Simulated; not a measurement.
**Molecular dynamics, step by step**

CH₅BS₂, singlet, CAM-B3LYP-D4/cc-pVDZ. Settings (timestep in fs, temperature in K; T counts 21 degrees of freedom):

```yaml
hamiltonian: {xc: {name: CAM-B3LYP}, dispersion: d4}
md: {n_steps: 30, timestep: 1.0, temperature: 500, ensemble: nvt_nose_hoover, seed: 641, initial_velocities: maxwell_boltzmann}
```

Start, the saddle point found with PBE0-D4 in triple zeta (not stationary at another level):

```csv
atom,x (Å),y (Å),z (Å)
B1,-0.3638,-0.2979,-0.1662
S2,0.7229,0.7564,-1.5682
S3,-1.8025,-0.7305,-0.9907
H4,-0.6036,0.3252,-2.0528
C5,0.3055,-0.4730,1.2239
H6,0.2949,1.9679,-1.1700
H7,1.2575,-1.0072,1.1376
H8,-0.3439,-1.0333,1.8986
H9,0.5331,0.4923,1.6879
```

```
step  time (fs)  potential energy less the start (meV)  kinetic energy (meV)  T (K)
   0       0.00                                    0.0                 452.4    500
   2       2.00                                  171.2                 295.1    326
   4       4.00                                  124.1                 333.1    368
   6       6.00                                  137.9                 321.5    355
   8       8.00                                  217.9                 247.1    273
  10      10.00                                  110.7                 346.4    383
  12      12.00                                  174.2                 287.3    318
  14      14.00                                  179.3                 283.5    313
  16      16.00                                  102.8                 354.1    391
  18      18.00                                  264.9                 204.0    225
  20      20.00                                  162.2                 300.6    332
  22      22.00                                  100.5                 358.0    396
  24      24.00                                  236.4                 237.4    262
  26      26.00                                   52.8                 406.7    450
  28      28.00                                  128.1                 340.7    377
  30      30.00                                  149.5                 325.5    360
```

Step 4, positions (Å) and forces (eV/Å):

| atom | x | y | z | Fx | Fy | Fz |
| --- | --- | --- | --- | --- | --- | --- |
| B1 | -0.343 | -0.285 | -0.176 | -0.901 | -0.661 | -0.270 |
| S2 | 0.704 | 0.741 | -1.551 | 1.178 | 1.165 | 0.161 |
| S3 | -1.800 | -0.728 | -0.997 | 0.183 | -0.120 | 0.555 |
| H4 | -0.497 | 0.417 | -2.117 | -0.704 | -0.061 | -0.732 |
| C5 | 0.316 | -0.458 | 1.211 | 1.288 | -1.645 | -0.231 |
| H6 | 0.297 | 2.001 | -1.167 | 0.230 | -0.434 | -0.138 |
| H7 | 1.290 | -1.067 | 1.225 | -1.016 | 0.751 | -0.400 |
| H8 | -0.348 | -1.030 | 1.855 | -0.373 | 0.101 | 0.395 |
| H9 | 0.575 | 0.492 | 1.636 | 0.114 | 0.906 | 0.660 |

Step 14, positions (Å) and forces (eV/Å):

```json
{"atom": "B1", "x": "-0.346", "y": "-0.292", "z": "-0.215", "Fx": "-0.577", "Fy": "-0.406", "Fz": "0.513"}
{"atom": "S2", "x": "0.674", "y": "0.721", "z": "-1.517", "Fx": "0.841", "Fy": "1.042", "Fz": "-1.237"}
{"atom": "S3", "x": "-1.791", "y": "-0.724", "z": "-1.001", "Fx": "-0.492", "Fy": "-0.561", "Fz": "0.438"}
{"atom": "H4", "x": "-0.340", "y": "0.643", "z": "-2.461", "Fx": "0.475", "Fy": "0.041", "Fz": "0.490"}
{"atom": "C5", "x": "0.356", "y": "-0.439", "z": "1.198", "Fx": "0.331", "Fy": "-2.209", "Fz": "-1.481"}
{"atom": "H6", "x": "0.394", "y": "2.012", "z": "-1.169", "Fx": "0.125", "Fy": "-0.144", "Fz": "0.026"}
{"atom": "H7", "x": "1.298", "y": "-1.095", "z": "1.207", "Fx": "-1.204", "Fy": "0.714", "Fz": "-0.059"}
{"atom": "H8", "x": "-0.402", "y": "-0.843", "z": "1.850", "Fx": "-0.309", "Fy": "-0.682", "Fz": "0.509"}
{"atom": "H9", "x": "0.598", "y": "0.479", "z": "1.628", "Fx": "0.811", "Fy": "2.206", "Fz": "0.801"}
```

Step 28, positions (Å) and forces (eV/Å):

```
atom       x       y       z      Fx      Fy      Fz
  B1  -0.419  -0.337  -0.191  -0.528   0.266   0.112
  S2   0.695   0.737  -1.512   2.146   1.068   0.453
  S3  -1.813  -0.750  -0.992  -1.099  -0.805  -0.022
  H4  -0.001   0.935  -2.620  -0.818   0.021  -0.397
  C5   0.351  -0.406   1.157   0.311   1.191   1.191
  H6   0.663   2.045  -1.082   0.040  -0.451  -0.208
  H7   1.186  -1.089   1.089   0.765  -0.459  -0.272
  H8  -0.276  -0.875   1.968   0.266   0.830  -0.545
  H9   0.839   0.613   1.483  -1.084  -1.662  -0.311
```

Last step (30):

```
atom    x (Å)    y (Å)    z (Å)
  B1  -0.4313  -0.3407  -0.1780
  S2   0.7068   0.7431  -1.5149
  S3  -1.8230  -0.7585  -0.9913
  H4   0.0096   0.9591  -2.5874
  C5   0.3505  -0.4034   1.1489
  H6   0.7073   2.0469  -1.0716
  H7   1.1703  -1.0829   1.0643
  H8  -0.2529  -0.8593   1.9780
  H9   0.8564   0.6241   1.4605
```

Hardware: 4 CPU threads of an Arm Neoverse V2, shared host. Wall time about 34 s.
